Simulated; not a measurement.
Reactions of `BCB`.

Gas-phase electronic energies from the program, PBE0-D4/def2-TZVP geometries. CCSD(T)/CBS is the MP2 limit (def2-TZVPP, def2-QZVPP) plus CCSD(T) − MP2 in def2-TZVPP, frozen cores. This one scheme is used for every species. For As, Se outer-core shells are correlated without core-valence functions, which leaves a few kJ/mol of doubt a bond. Scalar relativity is left out up to krypton. Each species was taken in one conformer, which may not be the lowest.

Order these by ΔE at CCSD(T)/CBS, lowest first. (An estimate is asked.)
A. `BCB` + `O[SiH2]S[SiH3]` → `BO[SiH2]S[SiH3]` + `BC`
B. `BCB` + `[SiH3]S` → `BS[SiH3]` + `BC`
C. `BCB` + `CC[SeH]` → `B[Se]CC` + `BC`
D. `BCB` + `F[SiH2]Cl` → `B[SiH](F)Cl` + `BC`
E. `BCB` + H₂S → `BCS` + BH₃
F. `BCB` + `[SiH3]C[AsH2]` → `B[AsH]C[SiH3]` + `BC`
G. `BCB` + `OC(F)=[Se]` → `BCOC(F)=[Se]` + BH₃
H. `BCB` + ethanol → `BOCC` + `BC`

H (-1.39 eV), A (-1.21 eV), C (-0.88 eV), B (-0.79 eV), F (-0.09 eV), D (+0.43 eV), E (+0.87 eV), G (+1.06 eV).

Largest T1 diagnostic: 0.016, for `OC(F)=[Se]`.

Wall times of runs on species here (3 to 12 atoms): PBE0-D4/def2-TZVPP single point (19 runs), 0.25 to 6 s each; PBE0-D4/def2-TZVP vibrational analysis (14 runs), 2.9 s to 3.5 min each. They ran on 2 to 4 threads of various AMD EPYC and Arm Neoverse processors (where recorded). Some hosts were shared with other jobs. The program was a development build.
